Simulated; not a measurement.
**Which is lower?**

Two relaxed structures of C2H4NSi (charge -1), closed shell (PBE0-D4/def2-TZVPD; forces vanish, vibrations not checked).

A:

```
8
angstrom
C -0.0412 1.8106 -1.2634
C 0.3161 0.9816 -0.4424
Si 1.0270 -0.3669 0.7020
N -0.2529 -1.6473 0.6202
H -0.3414 2.5357 -1.9835
H 0.5550 0.3354 1.9818
H -0.0596 -2.3291 -0.1006
H -1.2030 -1.3199 0.4860
```

B:

```
8
angstrom
C 0.0492 1.8743 -1.4028
C 0.3806 1.0611 -0.5154
Si 0.7824 -0.1580 0.7087
N -0.1094 -1.6818 0.6448
H 2.2164 -0.5998 0.6561
H 0.5496 0.3171 2.1139
H 0.0275 -2.1543 -0.2416
H -1.1083 -1.5306 0.7303
```

Basis: def2-TZVPPD; cores frozen in the correlated methods. B3LYP uses VWN-RPA correlation.

Q: Which structure is lower at CCSD(T), and by how much? (To be estimated.)

A: Computed: B, by 5.52 kcal/mol (electronic energy, against the other). By their contacts, A is C₂H₄NSi ([CH][C][SiH][NH2]), total charge -1 and B is C₂H₄NSi ([C][C][SiH2][NH2]), total charge -1.

All methods give the same order:

```json
{"method": "PBE-D4", "E(B) − E(A) (kcal/mol)": "-1.18"}
{"method": "r2SCAN-D4", "E(B) − E(A) (kcal/mol)": "-5.27"}
{"method": "PBE0-D4", "E(B) − E(A) (kcal/mol)": "-3.17"}
{"method": "B3LYP-D4", "E(B) − E(A) (kcal/mol)": "-4.39"}
{"method": "wB97M-V", "E(B) − E(A) (kcal/mol)": "-5.65"}
{"method": "HF", "E(B) − E(A) (kcal/mol)": "-11.05"}
{"method": "MP2", "E(B) − E(A) (kcal/mol)": "-6.34"}
{"method": "CCSD", "E(B) − E(A) (kcal/mol)": "-5.58"}
{"method": "CCSD(T)", "E(B) − E(A) (kcal/mol)": "-5.52"}
```

T1 diagnostic: at most 0.015.

Labels in which every atom is bracketed show which atoms are joined, not bond orders.

For scale, one of the runs: CCSD(T)/def2-TZVPPD, 227 basis functions, launched by `dft run in.yaml --threads 2 --pin off --events-out ev --progress --plain --max-ram 4352MiB`. The run took 39 s on 2 CPU threads of an AMD EPYC 9B45 (shared host), with 3.8 GiB of host memory at its peak.
